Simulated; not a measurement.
Results of a calculation; reference values are marked as such.
These are the eigenvalues of the occupied orbitals of an atom or ion with whole-number occupations (Ry). Level of theory: scalar-relativistic Kohn-Sham, Wu-Cohen GGA, spin-polarised, spherical densities, finite nucleus; Fermi nuclear charge, rms radius of each element as measured or else 0.836 A^(1/3) + 0.57 fm (a radial shooting solver on a logarithmic mesh with Libxc functionals).

orbital  eigenvalue
1s up     -7046.741
1s down   -7046.731
2s up     -1279.189
2s down   -1279.185
2p up     -1088.859
2p down   -1088.853
3s up     -313.5559
3s down   -313.5503
3p up     -259.5265
3p down   -259.5205
3d up     -206.7702
3d down   -206.7647
4s up     -75.29474
4s down   -75.28540
4p up     -57.58997
4p down   -57.57990
4d up     -37.83061
4d down   -37.81940
4f up     -16.21354
4f down   -16.20132
5s up     -15.60667
5s down   -15.58108
5p up     -10.49266
5p down   -10.46181
5d up      -4.81169
5d down    -4.74226
6s up      -3.21957
6p up      -2.11482
7p up      -0.75695

Which element is it, and in what charge state? The configuration may be excited. Open shells, if any, are filled with parallel spins first.

Answer. Z = 85, astatine, charge +2: At2+ in [Xe] 4f14 5d10 6s1 6p3 7p1. The list shows which subshells hold electrons but not how many an open one holds; the 1s level, -3523.4 hartree, gives Z - s = 83.9 by -(Z - s)^2/2, which with screening and relativity narrows Z to a few neighbours, and the depths of the outer levels then fix element, charge and occupations together.

Timing: the calculation behind this took 0.42 s on one thread (processor not recorded).
